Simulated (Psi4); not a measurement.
The Psi4 input:
```
memory 2 GB

molecule mol {
-1 1
C    -0.190241    0.130603    1.423309
C    -0.004990    0.116648    0.059086
H    -0.287449    1.056326    1.975773
H    -0.207554   -0.779681    2.011697
C     0.086767    1.204930   -0.780612
H     0.177322    1.091179   -1.855013
H    -0.032235    2.217556   -0.417331
C     0.103564   -1.248710   -0.600348
H     0.366004   -2.021010    0.126191
H    -0.848143   -1.536620   -1.061734
H     0.861453   -1.248571   -1.388200
}

set {
  basis 3-21g
  reference rks
}

energy('pbe')
print_variables()
```

Problem. What does this run give for the number of basis functions, total energy, nuclear repulsion energy?

Solution. 
```
Item                              Value
-------------------------  ------------
number of basis functions            50
total energy               -155.4710 Eh
nuclear repulsion energy    112.8504 Eh
```

A gas-phase anion may not be bound at this level; its values then depend on the basis.
